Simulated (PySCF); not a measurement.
**$^{19}$F chemical shifts**

[PySCF 2.14: geometry: GFN2-xTB; shielding tensors at PBE0/pcSseg-1 (GIAO); one conformer; in vacuum; fast rotation and ring inversion assumed for equivalent nuclei; non-relativistic Hamiltonian]

Shieldings were converted by a linear fit to measured shifts: $^{19}$F: δ = 146.13 − 0.903σ +14.6 on sp3 carbon (rms 6.0 ppm, 223 shifts, 7.0 ppm with the 5 outliers that the fit left out vs CFCl3, solution or neat liquid). A few per cent of atoms miss by over 2 rms, more outside the fitted compound classes.

(1) Give the $^{19}$F shifts of `C[C@@H](F)CC(F)=C(F)F`, `FC1=CCC=C1`, `COc1[pH]c(C)c(C)c1F`.

(2) Match the shifts -73.1, -95.6, -125.5, -142.7, -214.8 ppm to `CC(C)[P@@](C)(=S)C(F)(F)F`, `CC[SiH2][C@@H](C)F`, `C=C[P@@]1(=O)CCC(C)=C1F`, `FC1=CCC=C1`, `CC(C)(C)c1oc(F)cp1`.

## Answers

(1) 
```
                                                   compound                      environment  δ (ppm)
[CH3:1][C@@H:2]([F:3])[CH2:4][C:5]([F:6])=[C:7]([F:8])[F:9]             F8: vinylic fluorine   -103.0
[CH3:1][C@@H:2]([F:3])[CH2:4][C:5]([F:6])=[C:7]([F:8])[F:9]             F9: vinylic fluorine   -121.3
[CH3:1][C@@H:2]([F:3])[CH2:4][C:5]([F:6])=[C:7]([F:8])[F:9]    F3: fluorine on an sp3 carbon   -176.3
[CH3:1][C@@H:2]([F:3])[CH2:4][C:5]([F:6])=[C:7]([F:8])[F:9]             F6: vinylic fluorine   -185.3
                                                 FC1=CCC=C1                 vinylic fluorine   -125.5
                                        COc1[pH]c(C)c(C)c1F  fluorine on an unsaturated ring   -135.3
```

(2) -73.1: CC(C)[P@@](C)(=S)C(F)(F)F (fluorine of a CF3 group); -95.6: CC(C)(C)c1oc(F)cp1 (aryl fluorine); -125.5: FC1=CCC=C1 (vinylic fluorine); -142.7: C=C[P@@]1(=O)CCC(C)=C1F (vinylic fluorine); -214.8: CC[SiH2][C@@H](C)F (fluorine on an sp3 carbon).

Cost: 8 timed runs behind this (PBE0/pcSseg-1 NMR shielding; inputs of 11 to 20 atoms) needed 9.3 s to 2.5 min of wall time each (median 66 s), on one thread of various Arm Neoverse and Intel Xeon processors (where recorded). Some hosts were shared with other jobs.
